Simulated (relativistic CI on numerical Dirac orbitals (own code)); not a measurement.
Energy levels of Fm IV

Method of calculation: Dirac-Coulomb-Breit CI, orbitals from a KLI potential per configuration, QED by a radiative potential, valence Slater integrals scaled by 0.75 (own radial code, finite nucleus).

Configurations in the expansion (outside the closed core [Rn]): 5f11.

The lowest level is 5f11 4I°_15/2, with 89 % of that term; Hund's rules for 5f11 give 4I° with J = 15/2, in agreement.

| No. | Configuration | Term | J | E (eV) | % | Next component (%) | Lifetime (s) | jj configuration (%) |
| --- | --- | --- | --- | --- | --- | --- | --- | --- |
| 1 | 5f11 | 4I° | 15/2 | 0.0000 | 89 | 11 2K° |  | 5f7/2^5 (89) |
| 2 | 5f11 | 2G° | 9/2 | 1.0155 | 42 | 36 4F° |  | 5f7/2^5 (97) |
| 3 | 5f11 | 2H° | 11/2 | 1.2594 | 54 | 24 4G° | 7.56e+01 | 5f7/2^5 (82) |
| 4 | 5f11 | 4I° | 13/2 | 1.5804 | 96 | 3 2K° | 1.41e-02 | 5f5/2^5 5f7/2^6 (96) |
| 5 | 5f11 | 2P° | 3/2 | 1.6098 | 36 | 30 2D° |  | 5f7/2^5 (95) |
| 6 | 5f11 | 2H° | 9/2 | 2.4336 | 33 | 33 4F° | 2.54e-02 | 5f5/2^5 5f7/2^6 (93) |
| 7 | 5f11 | 2D° | 5/2 | 2.4942 | 50 | 37 4F° | 9.18e-01 | 5f7/2^5 (70) |
| 8 | 5f11 | 4G° | 11/2 | 2.7006 | 48 | 46 4I° | 2.55e-02 | 5f5/2^5 5f7/2^6 (68) |
| 9 | 5f11 | 4F° | 7/2 | 2.7641 | 82 | 11 2G° | 2.28e-02 | 5f5/2^5 5f7/2^6 (82) |
| 10 | 5f11 | 4S° | 3/2 | 2.9549 | 47 | 28 4F° | 2.94e-02 | 5f5/2^5 5f7/2^6 (96) |
| 11 | 5f11 | 2G° | 7/2 | 3.0662 | 35 | 31 4G° | 6.40e-02 | 5f7/2^5 (59) |
| 12 | 5f11 | 2K° | 15/2 | 3.1530 | 75 | 14 2L° | 1.68e-02 | 5f5/2^5 5f7/2^6 (84) |
| 13 | 5f11 | 4G° | 9/2 | 3.3350 | 62 | 18 4F° | 1.73e-02 | 5f5/2^5 5f7/2^6 (91) |
| 14 | 5f11 | 2D° | 5/2 | 3.7639 | 42 | 27 4D° | 3.34e-02 | 5f5/2^5 5f7/2^6 (70) |
| 15 | 5f11 | 2H° | 11/2 | 3.8306 | 52 | 34 4I° | 8.13e-03 | 5f5/2^4 5f7/2^7 (74) |
| 16 | 5f11 | 2P° | 1/2 | 3.8600 | 85 | 15 4D° | 2.28e-02 | 5f5/2^5 5f7/2^6 (97) |
| 17 | 5f11 | 2K° | 13/2 | 3.9644 | 55 | 44 2I° | 6.04e-02 | 5f5/2^5 5f7/2^6 (89) |
| 18 | 5f11 | 4F° | 3/2 | 4.1751 | 29 | 25 4D° | 1.58e-02 | 5f5/2^5 5f7/2^6 (70) |
| 19 | 5f11 | 4I° | 9/2 | 4.2077 | 42 | 26 4G° | 9.71e-03 | 5f5/2^4 5f7/2^7 (78) |
| 20 | 5f11 | 4G° | 5/2 | 4.2673 | 49 | 21 2F° | 2.66e-02 | 5f5/2^5 5f7/2^6 (88) |
| 21 | 5f11 | 4D° | 7/2 | 4.3397 | 75 | 11 2G° | 3.23e-02 | 5f5/2^5 5f7/2^6 (77) |
| 22 | 5f11 | 2I° | 11/2 | 4.3462 | 55 | 33 2H° | 2.13e-02 | 5f5/2^5 5f7/2^6 (89) |
| 23 | 5f11 | 2L° | 17/2 | 4.4478 | 100 |  | 2.25e-01 | 5f5/2^5 5f7/2^6 (100) |
| 24 | 5f11 | 4G° | 7/2 | 4.9784 | 46 | 45 2G° | 1.39e-02 | 5f5/2^4 5f7/2^7 (91) |
| 25 | 5f11 | 2D° | 5/2 | 5.0691 | 48 | 30 4F° | 8.74e-03 | 5f5/2^4 5f7/2^7 (92) |
| 26 | 5f11 | 2H° | 9/2 | 5.2373 | 79 | 20 2G° |  | 5f5/2^5 5f7/2^6 (78) |
| 27 | 5f11 | 4D° | 3/2 | 5.2868 | 35 | 22 2P° |  | 5f5/2^4 5f7/2^7 (73) |
| 28 | 5f11 | 2I° | 13/2 | 5.4302 | 56 | 41 2K° |  | 5f5/2^4 5f7/2^7 (85) |
| 29 | 5f11 | 2D° | 3/2 | 5.9566 | 43 | 24 2P° |  | 5f5/2^4 5f7/2^7 (85) |
| 30 | 5f11 | 2L° | 15/2 | 6.0137 | 85 | 14 2K° |  | 5f5/2^4 5f7/2^7 (94) |

Energies count from the lowest computed level; ° marks odd parity; lifetimes are radiative, by E1, M1, E2, M2 decay to levels of this space only; some are left blank where a channel outside the calculation adds to the decay or the decay crosses a small, uncertain gap. Filled j subshells are mostly left out of the jj labels.

The mean weight of the leading LS term, summed over parents, in these 30 levels is 57 %, and that of the leading jj configuration (from the same eigenvectors) 84 %, so jj coupling describes them better and the LS labels are nominal.

One configuration and one scale for all Slater integrals: terms of lower spin can come out thousands of cm⁻¹ low, and their order can be wrong.

LS names give the leading component of a level, which can be under half, so a name can repeat, a term be missing and a line seem to break the LS rules.

Cost: the run behind this took 0.29 s of wall time on one thread (processor not recorded).
